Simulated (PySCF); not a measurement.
## [Yb(NCS)2]+ at several levels of theory

Computed with PySCF 2.14.0 (density fitting, no spin-orbit coupling) at the geometry relaxed with PBE0:

```xyz
7
[Yb(NCS)2]+ (singlet in the valence; each metal's 4f electrons, 13 of them, lie in its core potential, out of spins and levels)
Yb    0.0000    0.0000   -1.0859
N     1.7013    0.0000    0.0247
C     2.6341    0.0000    0.8139
S     3.8304    0.0000    1.8041
N    -1.7013    0.0000    0.0247
C    -2.6341    0.0000    0.8139
S    -3.8304    0.0000    1.8041
```

| level | basis | state | HOMO (eV) | gap (eV) | charge on Yb1 (e) | population of f-type functions on Yb1 (polarisation alone where 4f lies in the core) | dipole about the centre of mass (D) | largest force component (eV/Å) |
| --- | --- | --- | --- | --- | --- | --- | --- | --- |
| PBE0 | Yb lcecp-1-SVP with ECP59, N def2-SVP, C def2-SVP, S def2-SVP | singlet | -11.12 | 3.62 | 1.41 | 0.04 | 6.17 | 0.02 |
| TPSS | the same | singlet | -10.14 | 2.19 | 1.34 | 0.04 | 5.82 | 0.48 |
| PBE0 | Yb lcecp-1-TZVP with ECP59, N def2-TZVP, C def2-TZVP, S def2-TZVP | singlet | -11.09 | 3.60 | 1.77 | 0.04 | 6.17 | 0.44 |

In the lcecp rows the 4f levels are missing from HOMO and gap, and the state counts the valence alone.

Charges are Mulliken's, which hang on the basis. The relaxation used the grid (50, 194), these runs (75, 302) or, all-electron (x2c bases, spin-free X2C Hamiltonian), (99, 590).

Question: What does BLYP with Yb lcecp-1-SVP with ECP59, N def2-SVP, C def2-SVP, S def2-SVP give here?

Answer: state singlet, HOMO (eV) -9.84, gap (eV) 1.68, charge on Yb1 (e) 1.21, population of f-type functions on Yb1 (polarisation alone where 4f lies in the core) 0.04, dipole about the centre of mass (D) 5.23, largest force component (eV/Å) 0.74. Time: 9.6 s on 2 threads of INTEL(R) XEON(R) PLATINUM 8581C CPU @ 2.10GHz (Emerald Rapids), with other jobs on the host, from an already converged density.

In the first row's basis the gap widens with exact exchange: 1.7 to 2.2 eV for BLYP, TPSS (none); 3.6 eV for PBE0 (a fixed share).

An lcecp potential fixes the number of 4f electrons, so in runs with it no electron can move into or out of that shell.
